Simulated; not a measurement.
`OCC[SiH3]` + H₂O → `O[SiH3]` + `CCO` at 298.15 K and 1 bar (formal hydrolysis of the Si–C bond).

Gas-phase electronic energies from the program, PBE0-D4/def2-TZVP geometries. CCSD(T)/CBS adds triple-zeta CCSD(T) − MP2 to the extrapolated MP2 energy (def2 sets, frozen cores). This one scheme is used for every species. Each species was taken in one conformer, which may not be the lowest.

| species | CCSD(T)/CBS energy (Eh) | H − E (kJ/mol) | S (J/(mol·K)) |
| --- | --- | --- | --- |
| `OCC[SiH3]` | -445.15949 | 269.1 | 326.2 |
| H₂O | -76.37941 | 66.4 | 188.7 |
| `O[SiH3]` | -366.69042 | 113.6 | 257.8 |
| `CCO` | -154.88256 | 224.2 | 269.4 |

H − E and S are ideal-gas, rigid-rotor, harmonic terms from PBE0-D4/def2-TZVP, for one conformer and one mirror image of each species. 1 Eh = 2625.50 kJ/mol, R = 8.31446 J/(mol·K).

**Question.** By hand: ΔE, ΔH, ΔS and ΔG.

**Answer.** ΔE = (-366.69042) + (-154.88256) − (-445.15949) − (-76.37941) = -0.03408 Eh = -89.5 kJ/mol. Δ(H − E) = 113.6 + 224.2 − 269.1 − 66.4 = 2.3, so ΔH = -87.2 kJ/mol. ΔS = 257.8 + 269.4 − 326.2 − 188.7 = 12.3 J/(mol·K). ΔG = -87.2 − 298.15 × (12.3)/1000 = -90.9 kJ/mol.

**Question.** By hand: the equilibrium constant, and the temperature at which ΔG would vanish if ΔH and ΔS stayed fixed.

**Answer.** log₁₀ K = −ΔG/(RT ln 10) = 15.9. ΔH and −TΔS have one sign here, so there is no such temperature.

The number of gas molecules stays the same, so ΔS is small and ΔH decides. A doubt of 5 kJ/mol in ΔE shifts log₁₀ K by 0.9 here. Other conformers and mirror images would add mixing entropy, several J/(mol·K) or more a flexible species. These are equilibria of isolated gas molecules and say nothing of rates. Largest T1 diagnostic: 0.011 (customary marks: 0.02 for closed shells, 0.045 for open ones).

ΔS is within the doubt of such terms, so its sign, and with it that verdict, could turn.

Wall times of runs on species here (3 to 12 atoms): PBE0-D4/def2-TZVP relaxation (4 runs), 0.8 to 14 s each; PBE0-D4/def2-TZVP vibrational analysis (4 runs), 0.8 to 92 s each. They ran on 2 to 4 threads of Arm Neoverse V2 (where recorded). Some hosts were shared, and the program was a development build.
